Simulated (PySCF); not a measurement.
Os(Cp)2 (C10H10Os), SMILES [Os+2].[cH-]1cccc1.c1[cH-]ccc1 (of its parts, which are bonded in the computed structure), neutral, multiplicity 1.

Geometry optimised at PBE0-D3(BJ)/def2-SVP. The spin state was assumed, not searched. The isomer is the one that the SMILES or the coordinates give; other isomers of the formula were not compared. The def2 effective core potentials stand for the cores of Os; spin–orbit coupling is left out.

Method: TDA-PBE/def2-SVP (PySCF).

Vertical excitations; the highest root listed may be one member of a degenerate set.  State labels are in the subgroup C2v.

```tsv
state	symmetry	energy (eV)	λ (nm)	f	main pairs
S1	B2	4.66	266	0.000	HOMO→LUMO+1 (degenerate set)
S2	A2	4.66	266	0.000	HOMO→LUMO (degenerate set)
S3	A2	4.77	260	0.000	HOMO−1→LUMO+1, HOMO−2→LUMO (degenerate set)
S4	B2	4.77	260	0.000	HOMO−1→LUMO, HOMO−2→LUMO+1 (degenerate set)
S5	B2	4.89	253	0.000	HOMO→LUMO+2 (degenerate set)
S6	A2	4.89	253	0.000	HOMO→LUMO+3 (degenerate set)
T1	B2	4.27	290	0	HOMO→LUMO+1 (degenerate set)
T2	A2	4.27	290	0	HOMO→LUMO (degenerate set)
```
Triplets are in the Tamm–Dancoff approximation.
